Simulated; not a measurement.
**Molecular dynamics of F4H2STi**

The input (input.yaml):

```yaml
crystal:
  periodic: [false, false, false]
  atoms:
    - { symbol: Ti, position_ang: [-0.273997, -0.01608, -0.102797] }
    - { symbol: F, position_ang: [-0.301553, -0.9997, 1.681265] }
    - { symbol: F, position_ang: [1.19426, 0.823259, 0.249553] }
    - { symbol: F, position_ang: [-0.922937, 0.901427, -1.426762] }
    - { symbol: F, position_ang: [-0.04929, -1.535386, -0.90305] }
    - { symbol: S, position_ang: [-2.339711, 0.646781, 1.288034] }
    - { symbol: H, position_ang: [-3.12942, -0.228617, 0.617716] }
    - { symbol: H, position_ang: [-1.307353, -0.464483, 1.895141] }
basis:
  gaussian: { orbitals: def2-SVP }
hamiltonian:
  xc: b3lyp
md:
  timestep: 0.5
  n_steps: 200
  ensemble: nve
  temperature: 300.0
  initial_velocities: maxwell_boltzmann
  seed: 5813
```

Command:

```bash
$ dft run input.yaml --threads 4 --pin off --max-ram 5120MiB --backend cpu --events-out ev --progress --plain --runs-dir out
```

It starts at the highest image of a converged band. Of that band: The profile has 2 maxima (images 2, 6) with wells between them (image 4): this band takes more than one step, which may be the mechanism or a detour left from its start path. A vibrational analysis at the climbing image gives one clearly imaginary mode, 631i cm⁻¹: a first-order saddle point.

Output, in part (one step line in 7, the closing report, with atoms numbered from 0):

```
md step     0: t =     0.00 fs  T =   300.0 K  F+E_penalty+E_count = -44843.60269132 eV  E_kin = 0.232668 eV  conserved = -44843.37002332 eV  (31 SCF iters)
md step     7: t =     3.50 fs  T =   261.2 K  F+E_penalty+E_count = -44843.57253794 eV  E_kin = 0.202577 eV  conserved = -44843.36996082 eV  (29 SCF iters)
md step    14: t =     7.00 fs  T =   195.8 K  F+E_penalty+E_count = -44843.52176338 eV  E_kin = 0.151860 eV  conserved = -44843.36990289 eV  (28 SCF iters)
md step    21: t =    10.50 fs  T =   155.3 K  F+E_penalty+E_count = -44843.49039739 eV  E_kin = 0.120463 eV  conserved = -44843.36993482 eV  (33 SCF iters)
md step    28: t =    14.00 fs  T =   120.8 K  F+E_penalty+E_count = -44843.46362389 eV  E_kin = 0.093702 eV  conserved = -44843.36992199 eV  (28 SCF iters)
md step    35: t =    17.50 fs  T =   103.4 K  F+E_penalty+E_count = -44843.45005127 eV  E_kin = 0.080170 eV  conserved = -44843.36988165 eV  (29 SCF iters)
md step    42: t =    21.00 fs  T =   130.2 K  F+E_penalty+E_count = -44843.47095202 eV  E_kin = 0.101012 eV  conserved = -44843.36994039 eV  (28 SCF iters)
md step    49: t =    24.50 fs  T =   156.0 K  F+E_penalty+E_count = -44843.49095380 eV  E_kin = 0.120992 eV  conserved = -44843.36996142 eV  (28 SCF iters)
md step    56: t =    28.00 fs  T =   163.7 K  F+E_penalty+E_count = -44843.49687534 eV  E_kin = 0.126966 eV  conserved = -44843.36990970 eV  (28 SCF iters)
md step    63: t =    31.50 fs  T =   190.0 K  F+E_penalty+E_count = -44843.51725143 eV  E_kin = 0.147326 eV  conserved = -44843.36992542 eV  (35 SCF iters)
md step    70: t =    35.00 fs  T =   225.4 K  F+E_penalty+E_count = -44843.54474959 eV  E_kin = 0.174809 eV  conserved = -44843.36994072 eV  (36 SCF iters)
md step    77: t =    38.50 fs  T =   248.4 K  F+E_penalty+E_count = -44843.56258129 eV  E_kin = 0.192635 eV  conserved = -44843.36994623 eV  (36 SCF iters)
md step    84: t =    42.00 fs  T =   248.2 K  F+E_penalty+E_count = -44843.56245247 eV  E_kin = 0.192506 eV  conserved = -44843.36994650 eV  (32 SCF iters)
md step    91: t =    45.50 fs  T =   225.5 K  F+E_penalty+E_count = -44843.54482930 eV  E_kin = 0.174902 eV  conserved = -44843.36992712 eV  (29 SCF iters)
md step    98: t =    49.00 fs  T =   194.9 K  F+E_penalty+E_count = -44843.52109307 eV  E_kin = 0.151175 eV  conserved = -44843.36991766 eV  (29 SCF iters)
md step   105: t =    52.50 fs  T =   169.9 K  F+E_penalty+E_count = -44843.50167764 eV  E_kin = 0.131782 eV  conserved = -44843.36989524 eV  (29 SCF iters)
md step   112: t =    56.00 fs  T =   166.0 K  F+E_penalty+E_count = -44843.49866228 eV  E_kin = 0.128759 eV  conserved = -44843.36990305 eV  (30 SCF iters)
md step   119: t =    59.50 fs  T =   182.6 K  F+E_penalty+E_count = -44843.51152395 eV  E_kin = 0.141616 eV  conserved = -44843.36990755 eV  (29 SCF iters)
md step   126: t =    63.00 fs  T =   211.7 K  F+E_penalty+E_count = -44843.53414099 eV  E_kin = 0.164219 eV  conserved = -44843.36992174 eV  (29 SCF iters)
md step   133: t =    66.50 fs  T =   238.3 K  F+E_penalty+E_count = -44843.55472160 eV  E_kin = 0.184780 eV  conserved = -44843.36994179 eV  (30 SCF iters)
md step   140: t =    70.00 fs  T =   250.7 K  F+E_penalty+E_count = -44843.56437256 eV  E_kin = 0.194447 eV  conserved = -44843.36992544 eV  (29 SCF iters)
md step   147: t =    73.50 fs  T =   257.6 K  F+E_penalty+E_count = -44843.56967341 eV  E_kin = 0.199766 eV  conserved = -44843.36990718 eV  (29 SCF iters)
md step   154: t =    77.00 fs  T =   275.4 K  F+E_penalty+E_count = -44843.58346356 eV  E_kin = 0.213551 eV  conserved = -44843.36991237 eV  (29 SCF iters)
md step   161: t =    80.50 fs  T =   309.1 K  F+E_penalty+E_count = -44843.60961042 eV  E_kin = 0.239691 eV  conserved = -44843.36991954 eV  (29 SCF iters)
md step   168: t =    84.00 fs  T =   345.6 K  F+E_penalty+E_count = -44843.63799994 eV  E_kin = 0.268066 eV  conserved = -44843.36993363 eV  (29 SCF iters)
md step   175: t =    87.50 fs  T =   363.8 K  F+E_penalty+E_count = -44843.65209710 eV  E_kin = 0.282135 eV  conserved = -44843.36996187 eV  (29 SCF iters)
md step   182: t =    91.00 fs  T =   349.5 K  F+E_penalty+E_count = -44843.64099293 eV  E_kin = 0.271033 eV  conserved = -44843.36995977 eV  (28 SCF iters)
md step   189: t =    94.50 fs  T =   310.4 K  F+E_penalty+E_count = -44843.61068971 eV  E_kin = 0.240762 eV  conserved = -44843.36992737 eV  (28 SCF iters)
md step   196: t =    98.00 fs  T =   268.4 K  F+E_penalty+E_count = -44843.57803737 eV  E_kin = 0.208140 eV  conserved = -44843.36989756 eV  (28 SCF iters)
md step   200: t =   100.00 fs  T =   252.0 K  F+E_penalty+E_count = -44843.56537583 eV  E_kin = 0.195458 eV  conserved = -44843.36991796 eV  (32 SCF iters)
Total energy: -44843.56573490 eV, -1647.9706446970 hartree
Atom 0 at    -0.425300     0.060637    -0.145850 Å, force     2.008892    -0.335731    -1.288249 eV/Å
Atom 1 at    -0.282879    -1.438799     1.792800 Å, force     0.104686     0.118881    -0.032289 eV/Å
Atom 2 at     0.977638     0.965967     0.362125 Å, force    -0.507883    -0.328674    -0.043327 eV/Å
Atom 3 at    -0.945756     0.833696    -1.620115 Å, force     0.040948    -0.217694     0.343615 eV/Å
Atom 4 at     0.104915    -1.506270    -0.781019 Å, force    -0.566323     0.567419     0.254907 eV/Å
Atom 5 at    -2.082374     0.730765     1.259043 Å, force    -1.056491     0.203280     0.716893 eV/Å
Atom 6 at    -3.111003     0.362104     0.454090 Å, force     0.026788    -0.010235     0.005677 eV/Å
Atom 7 at    -1.071013    -1.055345     2.145682 Å, force    -0.050616     0.002753     0.042773 eV/Å
Dipole moment:    -0.531940    -0.092888     0.281225 e Å
```

The run went to its last step. The conserved energy stayed within 0.018 meV per atom of its start (net change 0.013 meV per atom), so the integration is sound. A run of 0.1 ps of so small a system gives no equilibrium averages. The orbitals stay closed-shell, which can raise the energy where a bond breaks towards radicals; this wasn't checked here.

Between its relaxed ends the band would form F2–H8 and break S6–H8. These pairs go: F2–H8 1.16 → 0.94 Å, S6–H8 1.63 → 2.24 Å. In the last frame they stand as after the step (other bonds may differ from the relaxed reactants and products). Also parted: Ti1–H8 2.29 → 2.63 Å. It ends as one piece, F4H2STi. Pairs count as bonded within 1.25 times the sum of covalent radii (0.12 Å more for H–H).

Last frame:

```xyz
8
Properties=species:S:1:pos:R:3
Ti -0.425 0.061 -0.146
F -0.283 -1.439 1.793
F 0.978 0.966 0.362
F -0.946 0.834 -1.620
F 0.105 -1.506 -0.781
S -2.082 0.731 1.259
H -3.111 0.362 0.454
H -1.071 -1.055 2.146
```

The run took 4 min on 4 threads of Intel(R) Xeon(R) 6975P-C (Granite Rapids) (shared host), peak memory 0.33 GiB.
